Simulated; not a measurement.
`[CH3][Al]1[CH2][SiH2]1` and `[GeH3][Al]1[CH2][SiH2]1` differ in one atom or group.

PBE0-D4/def2-TZVP geometries, multiplicity 1.

Scalar relativity is left out up to krypton.

```json
{"property": "size of the dipole moment (B3LYP/def2-TZVPP) / D", "`[CH3][Al]1[CH2][SiH2]1`": "2.05"}
{"property": "HOMO–LUMO gap (ωB97M-V/def2-TZVPP) / eV", "`[CH3][Al]1[CH2][SiH2]1`": "8.01"}
{"property": "HOMO–LUMO gap (B3LYP/def2-TZVPP) / eV", "`[CH3][Al]1[CH2][SiH2]1`": "4.03"}
{"property": "HOMO–LUMO gap (PBE0/def2-TZVPP) / eV", "`[CH3][Al]1[CH2][SiH2]1`": "4.38"}
{"property": "HOMO energy (B3LYP/def2-TZVPP) / eV", "`[CH3][Al]1[CH2][SiH2]1`": "-5.64"}
{"property": "LUMO energy (PBE/def2-TZVPP) / eV", "`[CH3][Al]1[CH2][SiH2]1`": "-2.22"}
```

Q: What does the change do to each property? (Best estimate.)

A: Computed: 
```json
{"property": "size of the dipole moment (B3LYP/def2-TZVPP) / D", "`[GeH3][Al]1[CH2][SiH2]1`": "0.97", "shift": "-1.08"}
{"property": "HOMO–LUMO gap (ωB97M-V/def2-TZVPP) / eV", "`[GeH3][Al]1[CH2][SiH2]1`": "7.47", "shift": "-0.54"}
{"property": "HOMO–LUMO gap (B3LYP/def2-TZVPP) / eV", "`[GeH3][Al]1[CH2][SiH2]1`": "3.54", "shift": "-0.49"}
{"property": "HOMO–LUMO gap (PBE0/def2-TZVPP) / eV", "`[GeH3][Al]1[CH2][SiH2]1`": "3.87", "shift": "-0.51"}
{"property": "HOMO energy (B3LYP/def2-TZVPP) / eV", "`[GeH3][Al]1[CH2][SiH2]1`": "-5.79", "shift": "-0.15"}
{"property": "LUMO energy (PBE/def2-TZVPP) / eV", "`[GeH3][Al]1[CH2][SiH2]1`": "-2.84", "shift": "-0.62"}
```

With PBE0 the HOMO falls by 0.14 eV and the LUMO falls by 0.66 eV, so the gap narrows by about 0.52 eV. PBE moves the HOMO by -0.18 eV and ωB97M-V by -0.10 eV. Dipoles are sizes alone; their direction can turn.

B3LYP here is the variant with VWN-RPA as its local correlation; programs differ in this.

Positive LUMOs are unbound, so they and the gaps depend on the basis.

Wall-clock times of runs on species here (11 atoms): PBE0-D4/def2-TZVPP single point (2 runs), 4.5 to 4.8 s each on 2 to 4 threads; B97M-V/def2-TZVPP single point, 15 s on 2 threads; wB97M-V/def2-TZVPP single point (2 runs), 17 to 20 s each on 2 to 4 threads; PBE0-D4/def2-TZVP relaxation (2 runs), 66 s to 2 min each on 2 to 4 threads; PBE0-D4/def2-TZVP vibrational analysis, 3.7 min on 2 threads. The processor was Arm Neoverse V1. The hosts were shared, and the program was a development build.
